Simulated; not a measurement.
The numbers below are computed, except where a source is named.
Exchange energies: the exact (Fock) value of the Kohn-Sham orbitals and density-functional approximations, as 100 (|E| - |E exact|)/|E exact|, negative where the magnitude is too small. Species: Ca19+ 1s1; Ba2+ [Xe]; Ge2+ [Ar] 3d10 4s2; Gd3+ [Xe] 4f7. Level of theory: non-relativistic Kohn-Sham, LDA (Slater exchange, Perdew-Wang correlation), spin-polarised, spherical densities, point nucleus (a radial shooting solver on a logarithmic mesh with Libxc functionals). Every spin shell is full or empty, so the densities are truly spherical. Functionals are evaluated on that one density, not self-consistently.

functional          Ca19+      Ba2+      Ge2+      Gd3+
exact (hartree)  -6.23276  -188.765  -76.7806  -235.689
LDA                -14.22     -4.65     -5.62     -4.20
B88                 -0.86     +0.02     +0.29     +0.16
RPBE                -0.40     -0.25     +0.09     -0.12
PW91                -1.78     -0.01     +0.24     +0.13
OPTX                -0.60     +1.33     +0.98     +1.68
WC                  -4.03     -0.82     -0.81     -0.62
AM05               -11.01     -4.35     -5.12     -3.94
SOGGA               -6.55     -2.20     -2.44     -1.93
EV93                +3.71     -0.39     +0.35     -0.32
TPSS                +0.01     -0.33     +0.15     -0.26
r2SCAN              +0.01     -0.14     +0.12     -0.07
Tao-Mo              +0.01     -0.83     -0.43     -0.73
TASK                +0.01     -2.19     -2.44     -1.97

Run times: 4 timed runs behind this took 0.08 to 0.35 s of wall time each, on one thread (processor not recorded).
